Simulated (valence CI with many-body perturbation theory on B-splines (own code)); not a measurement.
Level structure of Ts XLVII

Calculated by configuration interaction combined with many-body perturbation theory (CI+MBPT): three valence electrons over a frozen Dirac-Fock core [Xe] 4f14, a basis of 7 s, 7 p, 8 d, 6 f, 4 g, 1 h functions for each j, with the one-electron correlation potential Σ1 (screened to all orders), the two-electron term Σ2, the three-electron term Σ3, Breit, model QED; selected single and double excitations, second order for the rest, scaled by the run's own slope (own B-spline code, finite nucleus).

The last digits are not significant, and no measured levels were compared; by estimate large intervals hold to a few tenths of a per cent, small ones and those within an open d or f shell to about a per cent. Excitations out of the core, of the other parity, are not computed and may begin above about 146 eV (a cautious bound); beyond it only levels of the ground parity were kept, without lifetimes. The start configuration was taken from a lighter ion of the sequence.

Levels 1 to 19 of 19, with energies above the lowest level, (5d3/2^3) J=3/2. "Leading %" is the weight of the configuration and term that name the level; weights of strongly mixed levels are sums over their largest components and can fall short. In the jj column 3d3/2^4 stands for four electrons in 3d with j = 3/2.

| No. | Configuration | Term | J | E (cm⁻¹) | Leading % | Leading jj | Second component |
| --- | --- | --- | --- | --- | --- | --- | --- |
| 1 | 5d3 | 2D | 3/2 | 0 | 43 | 5d3/2^3 (100 %) | 39 % 5d3 4F |
| 2 | 5d3 | 4F | 5/2 | 404900 | 78 | 5d3/2^2 5d5/2 (100 %) | 19 % 5d3 2D |
| 3 | 5d3 | 4P | 3/2 | 419230 | 38 | 5d3/2^2 5d5/2 (100 %) | 35 % 5d3 4F |
| 4 | 5d3 | 4P | 1/2 | 435330 | 55 | 5d3/2^2 5d5/2 (100 %) | 44 % 5d3 2P |
| 5 | 5d3 | 2H | 9/2 | 435350 | 50 | 5d3/2^2 5d5/2 (100 %) | 40 % 5d3 2G |
| 6 | 5d3 | 2G | 7/2 | 436430 | 51 | 5d3/2^2 5d5/2 (99 %) | 25 % 5d3 4F |
| 7 | 5d3 | 2D | 5/2 | 503430 | 52 | 5d3/2^2 5d5/2 (99 %) | 25 % 5d3 2F |
| 8 | 5d3 | 4F | 7/2 | 834680 | 73 | 5d3/2 5d5/2^2 (100 %) | 25 % 5d3 2G |
| 9 | 5d3 | 4F | 9/2 | 850940 | 47 | 5d3/2 5d5/2^2 (100 %) | 39 % 5d3 2H |
| 10 | 5d3 | 4P | 3/2 | 861160 | 40 | 5d3/2 5d5/2^2 (100 %) | 36 % 5d3 2D |
| 11 | 5d3 | 2P | 1/2 | 869730 | 55 | 5d3/2 5d5/2^2 (100 %) | 44 % 5d3 4P |
| 12 | 5d3 | 4P | 5/2 | 870070 | 50 | 5d3/2 5d5/2^2 (99 %) | 28 % 5d3 2D |
| 13 | 5d3 | 2H | 11/2 | 877760 | 100 | 5d3/2 5d5/2^2 (100 %) |  |
| 14 | 5d3 | 2F | 7/2 | 899510 | 73 | 5d3/2 5d5/2^2 (100 %) | 25 % 5d3 2G |
| 15 | 5d3 | 2F | 5/2 | 900600 | 45 | 5d3/2 5d5/2^2 (99 %) | 43 % 5d3 2D |
| 16 | 5d3 | 2D | 3/2 | 957040 | 85 | 5d3/2 5d5/2^2 (99 %) | 11 % 5d3 2P |
| 17 | 5d3 | 2G | 9/2 | 1280800 | 46 | 5d5/2^3 (100 %) | 43 % 5d3 4F |
| 18 | 5d3 | 2P | 3/2 | 1315200 | 46 | 5d5/2^3 (99 %) | 36 % 5d3 2D |
| 19 | 5d3 | 2D | 5/2 | 1343300 | 57 | 5d5/2^3 (99 %) | 20 % 5d3 2F |

The ionisation energy to 5d2 3F_2 of the next ion comes out as 1863.5 eV. All 19 levels together are meant to be complete up to 1181600 cm⁻¹.

The run behind this took 42 s of wall time on one thread of Intel Xeon at 2.3 GHz. The host was shared, so the time is rough.
